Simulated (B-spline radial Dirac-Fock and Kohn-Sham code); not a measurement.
## Kohn-Sham estimates against Dirac-Fock for the levels of Th⁷⁺

System: Th⁷⁺, configuration [Xe] 4f14 5d10 6s2 6p3.

The density-functional columns are spherical, spin-unpolarised Dirac-Kohn-Sham results without Breit or QED terms: −ε is minus the orbital energy of the initial state and ΔSCF the difference of two total energies. The reference in the last column comes from Dirac-Fock (average of configuration) total-energy differences with a finite nucleus, the Breit interaction including its frequency dependence, and self-energy and vacuum-polarisation corrections. All numbers are from a radial atomic solver, in eV; a selection of levels is shown. The Kohn-Sham columns are given as differences from the reference. For the 1s level of heavy atoms much of the gap between ΔSCF and the reference is the Breit and QED part, -681.2 eV here; for other levels the error of the functional can be larger.

```csv
level,PBE −ε − DF,PBE ΔSCF − DF,LDA −ε − DF,LDA ΔSCF − DF,Dirac-Fock
K (1s),+9.7,+759.2,-71.4,+675.2,109734.8
L1 (2s),-174.5,-28.9,-187.5,-41.5,20569.5
L2 (2p1/2),-111.4,+78.4,-117.8,+72.1,19784.5
L3 (2p3/2),-151.4,-1.5,-154.3,-4.2,16391.9
M1 (3s),-112.7,-65.9,-116.1,-69.1,5282.7
M2 (3p1/2),-90.9,-40.3,-92.4,-41.6,4928.9
M3 (3p3/2),-93.0,-48.9,-93.5,-49.2,4144.9
M4 (3d3/2),-69.4,-16.6,-69.1,-16.3,3584.3
M5 (3d5/2),-72.1,-21.5,-71.8,-21.2,3425.7
N1 (4s),-68.4,-45.2,-70.1,-46.9,1426.9
N2 (4p1/2),-58.9,-35.6,-59.6,-36.4,1268.0
N3 (4p3/2),-57.7,-36.2,-58.5,-37.0,1064.3
N4 (4d3/2),-44.0,-22.4,-44.0,-22.4,809.6
N5 (4d5/2),-43.8,-22.7,-43.9,-22.7,771.9
N6 (4f5/2),-23.3,-1.7,-22.8,-1.2,435.4
N7 (4f7/2),-23.6,-2.2,-23.2,-1.7,426.2
O1 (5s),-28.0,-14.7,-27.7,-14.4,387.5
O3 (5p3/2),-22.2,-10.3,-22.2,-10.2,278.0
O4 (5d3/2),-10.8,+0.2,-10.6,+0.4,182.4
O5 (5d5/2),-10.8,0.0,-10.7,+0.1,175.4
P1 (6s),-6.5,+1.0,-6.0,+1.5,124.4
"P2,3 (6p)",-5.4,+1.2,-4.9,+1.7,98.41
```

Values without a named source are computed, but for edge energies of neutral atoms, which are taken from tables.

Time and hardware: one of the runs behind this took 13 s of wall time on one thread of Arm Neoverse V1. The host was shared with other jobs.
